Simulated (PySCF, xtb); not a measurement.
C2H5FO2Si, SMILES FC1([SiH3])OCO1.

Harmonic wavenumbers (cm⁻¹) from GFN2-xTB run with xtb at its own minimum, in rising order: 74, 115, 183, 202, 407, 430, 538, 566, 577, 728, 744, 771, 888, 955, 1049, 1067, 1089, 1089, 1121, 1202, 1265, 1485, 2298, 2314, 2322, 2890, 2934.

Task: What does B3LYP-D3(BJ)/def2-SVP run with PySCF 2.14.0 give at its own minimum? (The exact figures need the calculation; the answer reports its results.)

Result: 132, 148, 215, 236, 409, 449, 588, 635, 653, 909, 944, 947, 966, 984, 1044, 1077, 1098, 1125, 1160, 1214, 1388, 1543, 2243, 2254, 2258, 3016, 3080. Paired by order, the mean absolute difference is 66 cm⁻¹ and the zero-point energies are 41.9 and 43.9 kcal/mol.
